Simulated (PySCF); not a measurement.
**Radial density of At⁺ (astatine, charge +1)**

UHF, [Xe] 4f14 5d10 6s2 6p4, high-spin 3P determinant. Computed with PySCF 2.14 in aug-cc-pwCVTZ-DK3 with one added diffuse shell each of s, d, f type (12s10p9d6f1g, 138 functions), with scalar relativity by spin-free X2C-1e.

```tsv
r (bohr)	4πr²ρ (e/bohr)	4πr²(ρα − ρβ)
0.0145	111.5	0.0106
0.0244	112.1	0.0248
0.0411	159.5	0.0198
0.0691	135.9	-0.0095
0.116	148.9	0.0403
0.196	103.5	-0.0020
0.329	106.0	0.0687
0.553	44.38	0.0986
0.931	24.93	-0.0099
1.57	7.446	0.6552
2.63	2.447	0.9093
4.43	0.1985	0.0800
7.45	0.001091	0.0003
```

Densities and radii are taken from the X2C orbitals without a picture-change correction, which distorts them close to the nucleus.

Spin-orbit coupling is strong in this species (close to jj coupling), so the high-spin LS determinant is a model state, not a physical level.

(1) Where is the radial spin density 4πr²(ρα − ρβ) most negative, and why is it negative at all?

Answers

(1) Around r = 0.931 bohr, down to -0.0099 e/bohr: exchange with the open shell polarises the paired shells in an unrestricted calculation.

The PySCF run behind this took 4.2 s of wall time on one thread of Intel Xeon 6975P-C. The host was shared, so the time is rough. Work shared with other runs, such as the integrals, isn't counted.
